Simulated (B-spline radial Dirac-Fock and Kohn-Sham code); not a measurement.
**Auger decay of the L3 hole in Cm⁶⁺**

System: curium as Cm⁶⁺ in the configuration [Rn] 5f4, inside a Watson sphere of charge -6 and radius 3 Å (a model of the Madelung potential; inside it an electron's potential energy is raised by 28.8 eV).

Model: independent-particle radiative and Coulomb Auger rates from relativistic LDA hole-state orbitals, with Dirac-Fock energies. Program: a B-spline atomic structure program. Kinetic energies are configuration averages from the vacuum level; the two-hole energies are estimated from single-hole states.

| transition | kinetic energy (eV) | width (meV) | share (%) |
| --- | --- | --- | --- |
| L3-M1M3 | 7624.3 | 150 | 3.1 |
| L3-M2M3 | 8009.2 | 258 | 5.3 |
| L3-M2M5 | 8834.0 | 89.0 | 1.8 |
| L3-M3M3 | 9114.0 | 280 | 5.8 |
| L3-M3M4 | 9726.7 | 320 | 6.6 |
| L3-M3M5 | 9949.0 | 398 | 8.2 |
| L3-M4M5 | 10550.2 | 854 | 17.7 |
| L3-M5M5 | 10769.5 | 528 | 10.9 |
| L3-M3N2 | 12488.4 | 62.8 | 1.3 |
| L3-M3N3 | 12791.0 | 119 | 2.5 |
| L3-M3N4 | 13077.5 | 74.9 | 1.6 |
| L3-M3N5 | 13132.8 | 91.4 | 1.9 |
| L3-M5N3 | 13624.1 | 71.5 | 1.5 |
| L3-M4N5 | 13751.1 | 140 | 2.9 |
| L3-M5N4 | 13911.3 | 170 | 3.5 |
| L3-M5N5 | 13967.6 | 199 | 4.1 |

The listed channels hold 79 % of the non-radiative rate. Summed by principal shells, of 4.82 eV in all: LMM 62.3 %, LMN 27.5 %, LMO 5.5 %, LNN 2.8 %, LNO 1.1 %, LMP 0.5 %.

Values without a named source are computed, but for edge energies of neutral atoms, which are taken from tables.
